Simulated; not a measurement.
Reactions of Cl3HHfS (`[SH][Hf]([Cl])([Cl])[Cl]`).

Gas-phase electronic energies from the program, PBE0-D4/def2-TZVP geometries. CCSD(T)/CBS adds triple-zeta CCSD(T) − MP2 to the extrapolated MP2 energy (def2 sets, frozen cores). This one scheme is used for every species. Elements past krypton have def2 core potentials. For Hf, Se, Te outer-core shells are correlated without core-valence functions, which leaves a few kJ/mol of doubt a bond. Scalar relativity is left out up to krypton. One conformer a species, not always the lowest.

Task: Order these by ΔE at CCSD(T)/CBS, lowest first. (Estimate.)
A. `[SH][Hf]([Cl])([Cl])[Cl]` + `C=CC[TeH]` → `C=CC[Te][Hf]([Cl])([Cl])[Cl]` + H₂S
B. `[SH][Hf]([Cl])([Cl])[Cl]` + CH₃OH → `C[O][Hf]([Cl])([Cl])[Cl]` + H₂S
C. `[SH][Hf]([Cl])([Cl])[Cl]` + H₂Se → `[Cl][Hf]([Cl])([Cl])[SeH]` + H₂S

Result: B (-65.7 kJ/mol), A (-37.0 kJ/mol), C (-8.8 kJ/mol).

Largest T1 diagnostic: 0.014, for `[SH][Hf]([Cl])([Cl])[Cl]`.

Wall times of runs on species here: PBE0-D4/def2-TZVP vibrational analysis (7 runs), 2.9 s to 4.4 min each. They ran on 2 to 4 threads of various AMD EPYC, Arm Neoverse and Intel Xeon processors (where recorded), plus one NVIDIA H100 GPU for one of the runs. Some shared hosts and GPUs; development build.
